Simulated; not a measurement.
(GaE)3 ring: binding per atom (eV) at several levels, gas phase, relaxed structures. Binding counts from free atoms in the multiplicity of their measured ground term, without zero-point energy. The structures are stationary points that may keep the symmetry of their start.

```csv
species,state,geometry,PBE-D4/def2-SVP,PBE-D4/def2-TZVP,r2SCANh-D4/def2-TZVP,PBE0-D4/def2-SVP,PBE0-D4/def2-TZVP
(ClGaO)3 ring (Ga3Cl3O3),singlet,PBE-D4/def2-SVP,3.80,3.76,3.68,3.65,3.63
(HGaPH)3 ring (Ga3P3H6),singlet,PBE0-D4/def2-SVP,2.63,2.64,2.63,2.60,2.62
(ClGaNMe)3 ring (C3H9Cl3Ga3N3),singlet,PBE-D4/def2-SVP,3.83,3.79,3.69,3.76,3.72
```

(1) Estimate the column for r2SCAN-D4/def2-TZVP.

(1) (ClGaO)3 ring (Ga3Cl3O3) 3.74; (HGaPH)3 ring (Ga3P3H6) 2.64; (ClGaNMe)3 ring (C3H9Cl3Ga3N3) 3.71.

Cost: 34 timed runs behind this took 2.6 to 77 s of wall time each (median 11 s), on 2 to 4 threads of AMD EPYC 7R13 or Intel Xeon at 2.7 GHz, plus one NVIDIA H100 GPU for 19 of the runs. Shared hosts and GPUs; development build.
